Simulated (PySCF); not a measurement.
C2H6BFO, singlet, geometry from GFN2-xTB.

Here is a job for PySCF.
```python
from pyscf import gto, scf, dft

mol = gto.M(
    atom='''
B     0.185691    0.271079    0.529985
F     0.688120    0.130659    1.757911
C    -0.041960   -1.039827   -0.350507
C    -0.621204   -0.786094   -1.744513
H    -0.700787   -1.721309    0.192832
H     0.908250   -1.570142   -0.448248
H     0.042300   -0.150003   -2.328314
H    -1.595059   -0.303831   -1.675950
H    -0.748234   -1.721813   -2.283986
O    -0.076422    1.529078    0.168746
H    -0.437638    1.658679   -0.707305
''',
    basis='def2-svpd',
    charge=0,
    spin=0,
    verbose=4,
    max_memory=1800,
)

mf = dft.RKS(mol)
mf.xc = 'camb3lyp'
mf = mf.density_fit(auxbasis='def2-universal-jkfit')
mf.kernel()
```

Question: What does this run give for the HOMO-LUMO gap, dipole moment, total energy, HOMO energy, Mulliken (on the basis functions themselves) charges in atom order?

Answer: 
```yaml
HOMO-LUMO gap: 11.12 eV
dipole_moment: 2.92 D
total_energy: -279.5688 Eh
HOMO energy: -10.52 eV
Mulliken (on the basis functions themselves) charges in atom order: B1 0.65, F2 -0.44, C3 -0.16, C4 0.71, H5 -0.11, H6 -0.11, H7 -0.07, H8 -0.07, H9 -0.21, O10 -0.38, H11 0.17
```

The Mulliken charges are distorted by the diffuse functions of def2-SVPD: the strongly positive methyl carbon (C4) and the negative hydrogens on carbon are artefacts of the basis, not real polarity.

Question: Roughly what does it cost on one core?

Answer: about 16 core-seconds (a rough figure).
